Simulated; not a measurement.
Reactions of `C#CCCC`.

Computed with an electronic-structure code on PBE0-D4/def2-TZVP structures; ΔE is electronic, products minus reactants. CBS: MP2 limit from def2 TZ/QZ plus the TZ coupled-cluster correction, frozen cores. This one scheme is used for every species, atoms too. No spin–orbit coupling; open shells (•) take unrestricted orbitals. Spin–orbit coupling would lower the free atoms: a little for C. Bonds to Br, Se are less sure, by a few kJ/mol each and by 10 to 20 or more in all where they break to atoms, as the def2 sets lack core-valence functions. Scalar relativity is left out up to krypton. One conformer a species, not always the lowest.

Q: Order these by ΔE at CCSD(T)/CBS, lowest first. (An estimate is asked.)
A. `C#CCCC` + `C#CN` → `C#CCNC#C` + ethane
B. `C#CCCC` → 5 C• + 8 H•
C. `C#CCCC` + `CNBCl` → `CCN(C)BCl` + `C#CC`
D. `C#CCCC` + `CO[SiH2]Cl` → `C#C[SiH](Cl)OC` + propane
E. `C#CCCC` + `FBBr` → `CCB(F)Br` + `C#CC`
F. `C#CCCC` + `COC(=O)O` → `C#CCOC(=O)OC` + ethane
G. `C#CCCC` + H₂Se → `C#C[SeH]` + propane

A: D (-61.7 kJ/mol), E (-48.1 kJ/mol), C (+15.3 kJ/mol), G (+25.1 kJ/mol), A (+35.7 kJ/mol), F (+55.7 kJ/mol), B (+5404.0 kJ/mol).

Largest T1 diagnostic: 0.014, for `C#CCOC(=O)OC`.

Wall-clock times of runs on species here: PBE0-D4/def2-TZVP vibrational analysis (13 runs), 4.5 s to 2.8 min each. They ran on 2 to 4 threads of various AMD EPYC and Arm Neoverse processors (where recorded). Some shared hosts; development build.
